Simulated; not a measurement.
Reactions of ClFH3NOSi, SMILES `N[Si](O)(F)Cl`.

Gas-phase electronic energies from the program, PBE0-D4/def2-TZVP geometries. CBS: MP2 limit from def2 TZ/QZ plus the TZ coupled-cluster correction, frozen cores. This one scheme is used for every species. DFT in def2-TZVPP. Elements past krypton have def2 core potentials. For Br, I, Sb, Te outer-core shells are correlated without core-valence functions, which leaves a few kJ/mol of doubt a bond. Scalar relativity is left out up to krypton. One conformer a species, not always the lowest.

| reaction | CCSD(T)/CBS(def2) (eV) |
| --- | --- |
| `N[Si](O)(F)Cl` + `CO[Si](C)(O)Br` → `C[Si](N)(O)F` + `CO[Si](O)(Cl)Br` | 0.10 |
| `N[Si](O)(F)Cl` + `CB(N)[TeH]` → `O[Si](F)(Cl)[TeH]` + `CB(N)N` | ? |
| `N[Si](O)(F)Cl` + HBr → `N[Si](F)(Cl)Br` + H₂O | 0.21 |
| `N[Si](O)(F)Cl` + `C#CNC` → `CN[Si](O)(F)Cl` + `C#CN` | ? |
| `N[Si](O)(F)Cl` + `N[SiH](F)Cl` → `N[SiH](O)F` + `N[Si](F)(Cl)Cl` | 0.07 |
| `N[Si](O)(F)Cl` + `C=C(C)I` → `C[Si](O)(F)Cl` + `C=C(N)I` | 0.81 |
| `N[Si](O)(F)Cl` + `[CH3][Sb]([SiH3])[SH]` → `O[Si](F)([SiH3])Cl` + `[CH3][Sb]([NH2])[SH]` | 1.17 |
| `N[Si](O)(F)Cl` + CH₃NH₂ → `CN[Si](O)(F)Cl` + NH₃ | ? |
| `N[Si](O)(F)Cl` + `F[SiH2]S[SiH2]Cl` → `N[Si](F)(Cl)Cl` + `O[SiH2]S[SiH2]F` | 0.17 |
| `N[Si](O)(F)Cl` + H–F → `N[Si](O)(F)F` + HCl | -0.54 |

Fill in the missing values. (Best estimate.)

The program gave: `N[Si](O)(F)Cl` + `CB(N)[TeH]` → `O[Si](F)(Cl)[TeH]` + `CB(N)N`: -0.10 eV; `N[Si](O)(F)Cl` + `C#CNC` → `CN[Si](O)(F)Cl` + `C#CN`: +0.12 eV; `N[Si](O)(F)Cl` + CH₃NH₂ → `CN[Si](O)(F)Cl` + NH₃: -0.03 eV.

Largest T1 diagnostic: 0.013, for `[CH3][Sb]([SiH3])[SH]`.

Wall times of runs on species here (2 to 13 atoms): PBE0-D4/def2-TZVPP single point (29 runs), 0.15 to 9 s each on 2 to 4 threads, plus one NVIDIA H100 GPU for 2 of the runs; PBE0-D4/def2-TZVP vibrational analysis (21 runs), 0.8 s to 3.1 min each on 2 to 4 threads. They ran on various AMD EPYC, Arm Neoverse and Intel Xeon processors (where recorded). Some hosts and some GPUs were shared with other jobs. The program was a development build.
